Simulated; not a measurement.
Consider the ligand exchange at the Si–S bond: `FC[SiH2]S` + NH₃ → `N[SiH2]CF` + H₂S.

Calculated with an electronic-structure code (gas phase, PBE0-D4/def2-TZVP geometries, no zero-point term in ΔE). CCSD(T)/CBS is the MP2 limit (def2-TZVPP, def2-QZVPP) plus CCSD(T) − MP2 in def2-TZVPP, frozen cores. This one scheme is used for every species. DFT in def2-TZVPP. B3LYP here is the variant with VWN-RPA as its local correlation; programs differ in this. Each species was taken in one conformer, which may not be the lowest.

`FC[SiH2]S`:

```xyz
9

F    -0.468    1.270    1.316
C     0.606    0.507    0.867
Si    0.170   -0.265   -0.805
S    -1.529   -1.539   -0.625
H     0.816   -0.262    1.617
H     1.481    1.162    0.791
H     1.290   -1.132   -1.251
H    -0.060    0.825   -1.788
H    -2.307   -0.565   -0.122
```

NH₃:

Z-matrix (Å, degrees):
```
N
H 1 1.013
H 1 1.013 2 107.1
H 1 1.013 2 107.1 3 -114.5
```

`N[SiH2]CF`:

```xyz
10

N     1.123    0.146   -1.153
Si    0.510   -0.377    0.363
C    -1.206    0.386    0.576
F    -2.025   -0.030   -0.479
H     2.102    0.040   -1.364
H     0.562    0.000   -1.978
H     0.365   -1.853    0.532
H     1.414    0.125    1.433
H    -1.681    0.081    1.514
H    -1.164    1.480    0.555
```

H₂S:

Z-matrix (Å, degrees):
```
S
H 1 1.341
H 1 1.341 2 92.3
```

```tsv
level	ΔE (kJ/mol)
B3LYP	8.0
CCSD(T)/def2-SVP	8.2
```

Task: What does CCSD(T)/CBS give? (Best estimate.)

Result: The calculation gave: +12.5 kJ/mol. The listed levels differ from it by -4.5, -4.3 kJ/mol.

Task: What do rigid-rotor, harmonic-oscillator terms from PBE0-D4/def2-TZVP frequencies (298.15 K, 1 bar) make of the CCSD(T)/CBS value? (An estimate is asked.)

Result: Computed: ΔZPE = -7.9 kJ/mol, ΔH = +4.6 kJ/mol, ΔS = 7 J/(mol·K), ΔG = +2.6 kJ/mol.

Largest T1 diagnostic among the species: 0.011.

From BLYP to BHLYP (50 % exact exchange), in def2-TZVPP and without D4, ΔE moves by −4.8 kJ/mol. Leaving LDA and LC-ωPBE aside and taking each functional with its dispersion term where it has one, the values, not all of them listed here, spread over 15.4 kJ/mol, from CAM-B3LYP-D4 to revPBE-D4. LDA lies −5.4 kJ/mol from PBE without D4.

CCSD(T)/CBS has its own doubt, a few kJ/mol and more with outer-core shells, so smaller differences from it don't rank the levels.

Wall-clock times of runs on species here (3 to 10 atoms): revPBE-D4/def2-TZVPP single point (4 runs), 0.15 to 2.2 s each; PBE0-D4/def2-TZVPP single point (4 runs), 0.25 to 3.2 s each; CAM-B3LYP-D4/def2-TZVPP single point (4 runs), 0.25 to 3.5 s each; CCSD(T)/def2-QZVPP single point (2 runs), 8 to 10 s each; MP2/def2-QZVPP single point (2 runs), 19 to 22 s each; PBE0-D4/def2-TZVP vibrational analysis (4 runs), 2.9 s to 2.2 min each. They ran on 2 threads of AMD EPYC 7R13 or Arm Neoverse V2 (where recorded). Some hosts were shared, so the times are rough. The program was a development build.
